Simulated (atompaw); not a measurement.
Pseudopotential generation for V (Z = 23): PAW (atompaw), PBE, scalar-relativistic.

```
Element                 : vanadium (V)
Generator               : atompaw 4.2.0.5
Type                    : PAW
Functional              : PBE
Relativity              : scalar-relativistic
Frozen core             : [Ne]
Valence charge          : 13
Reference configuration : 3s2 3p6 3d3.5 4s1.5 4p0
Partial waves           : 3s (bound): rc 1.45 bohr; 4s (bound): rc 2.40 bohr; 3p (bound): rc 1.10 bohr; 4p (bound, empty): rc 1.50 bohr; 3d (bound): rc 2.40 bohr; 3d channel at 0.1 Ry: rc 2.40 bohr
Local potential         : bessel scheme, radius 1.95 bohr
Core correction         : smooth core density matched at 1.90 bohr
Augmentation charge     : gaussian compensation charge, radius 2.05 bohr; PAW radius 2.40 bohr; waves and projectors: custom rrkj vanderbiltortho
```

All-electron outer shells of the reference configuration (PBE, scalar-relativistic, ld1.x):

```json
{"shell": "2s", "level (eV)": "-600.29", "outermost node (bohr)": "0.09", "outermost maximum (bohr)": "0.26"}
{"shell": "2p", "level (eV)": "-500.84", "outermost node (bohr)": "–", "outermost maximum (bohr)": "0.21"}
{"shell": "3s", "level (eV)": "-68.18", "outermost node (bohr)": "0.38", "outermost maximum (bohr)": "0.82"}
{"shell": "3p", "level (eV)": "-42.07", "outermost node (bohr)": "0.35", "outermost maximum (bohr)": "0.85"}
{"shell": "4s", "level (eV)": "-4.24", "outermost node (bohr)": "1.18", "outermost maximum (bohr)": "2.83"}
{"shell": "3d", "level (eV)": "-3.61", "outermost node (bohr)": "–", "outermost maximum (bohr)": "0.91"}
{"shell": "4p", "level (eV)": "-1.22", "outermost node (bohr)": "1.31", "outermost maximum (bohr)": "3.87"}
```

What the tests gave:

| Item | Value |
| --- | --- |
| Cutoffs needed | 70 Ry and 110 Ry (the cutoffs (Ry, on a coarse ladder) from which the occupation-weighted sum of valence levels, in a spherical-Bessel basis at the reference potential, stays within 10 and 1 mRy of its value at 400 Ry) |
| Ghost test | no extra level below or beside the all-electron valence levels (s, p, d, f tested) (spherical-Bessel basis up to 400 Ry, 20 bohr box) |
| Lowest eigenvalue of the overlap operator | 0.38 (p channel) |
| Overlap eigenvalues printed by atompaw (projector basis) | 0.0254, 0.338, 0.708, 31.7, 57.1, 134 |
| Share of each valence orbital outside the PAW sphere | 3s 0 %, 4s 78 %, 3p 1 %, 4p 93 %, 3d 16 % |

Generation and tests took about 7.8 s on one core of a shared server CPU.
